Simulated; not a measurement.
Basis sets compared for (NaCCH)2 ring (C₄H₂Na₂). Total charge 0; singlet. Geometry r2SCAN-D4/def2-SVP. The program on 4 threads of Intel Xeon on a shared host; times are rough, and most runs start from earlier orbitals.

Cartesian coordinates in Å:
```
Na -1.186 -0.574 -0.779
C 0.587 -1.727 0.331
C 1.567 -2.170 0.955
Na 1.193 0.574 0.768
C -0.582 1.728 -0.338
C -1.570 2.169 -0.951
H 2.380 -2.658 1.470
H -2.389 2.658 -1.456
```

```tsv
level	functions	energy (Eh)	HOMO (eV)	LUMO (eV)	wall time
PBE-D4/def2-SVP	96	-477.4510	-5.52	-0.99	1.9 s
PBE0-D4/def2-SVP	96	-477.4893	-6.71	-0.45	2.6 s
```

Estimate the rows for PBE-D4/def2-TZVP (with forces), PBE0-D4/def2-TZVP.


| level | functions | energy (Eh) | HOMO (eV) | LUMO (eV) | wall time |
| --- | --- | --- | --- | --- | --- |
| PBE-D4/def2-TZVP (with forces) | 200 | -477.7442 | -5.66 | -1.08 | 8.6 s |
| PBE0-D4/def2-TZVP | 200 | -477.7790 | -6.80 | -0.56 | 7.5 s |
